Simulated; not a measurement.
Species: GeH3Te, charge 0, doublet. GeH3Te (SMILES [GeH2][TeH], doublet).
B3LYP-D3(BJ)/def2-TZVP minimum from the program:
```
Ge
H 1 1.5547
H 1 1.5560 2 108.33
Te 1 2.5778 2 104.32 3 115.57
H 4 1.6626 1 91.75 2 -162.36
```
Charge 0, spin multiplicity 2.

Total energies in hartree. UHF or UKS for unpaired electrons; spin-orbit terms are left out. Correlated methods leave the cores frozen (noble-gas shells, and filled d and f shells in the p block). Past Kr the def2 sets carry scalar-relativistic core potentials. For partners of very few electrons the exact lower level stands in for a higher one. Spin-orbit terms, left out, reach several kcal/mol for Br and I, and more for heavier atoms.

| species | HF/def2-TZVPP | CCSD(T)/def2-TZVPP | HF/def2-QZVPP | CCSD(T)/def2-QZVPP | CCSDT(Q)/def2-TZVPP |
|---|---|---|---|---|---|
| 1: GeH3Te (SMILES [GeH2][TeH], doublet) | -2344.10332 | -2344.38989 | -2344.14747 | -2344.45503 | -2344.39186 |
| 2: Te (triplet) | -267.00555 | -267.11065 | -267.00694 | -267.12283 | -267.11130 |
| 3: H (doublet) | -0.49981 | -0.49981 | -0.49998 | -0.49998 | -0.49981 |
| 4: Ge (triplet) | -2075.32100 | -2075.38759 | -2075.36298 | -2075.43218 | -2075.38813 |

**Question.** Work out the atomisation energy (electronic, to ground-state atoms) in kcal/mol: take Hartree-Fock from def2-QZVPP, extrapolate the CCSD(T) correlation energy as X^-3 (X = 3, 4), and add CCSDT(Q) - CCSD(T) in def2-TZVPP. 1 hartree = 627.51 kcal/mol.

**Answer.** 
Species 1: correlation (64·(-0.30756) - 27·(-0.28657))/37 = -0.32288; step -0.00197; E1 = -2344.14747 + (-0.32288) + (-0.00197) = -2344.47232
Species 2: correlation (64·(-0.11589) - 27·(-0.10510))/37 = -0.12376; step -0.00065; E2 = -267.00694 + (-0.12376) + (-0.00065) = -267.13135
Species 3: correlation (64·(0.00000) - 27·(0.00000))/37 = 0.00000; step +0.00000; E3 = -0.49998 + (0.00000) + (+0.00000) = -0.49998
Species 4: correlation (64·(-0.06920) - 27·(-0.06659))/37 = -0.07110; step -0.00054; E4 = -2075.36298 + (-0.07110) + (-0.00054) = -2075.43462
-1·E1 +1·E2 +3·E3 +1·E4 = 0.40641 hartree = 255.0 kcal/mol.
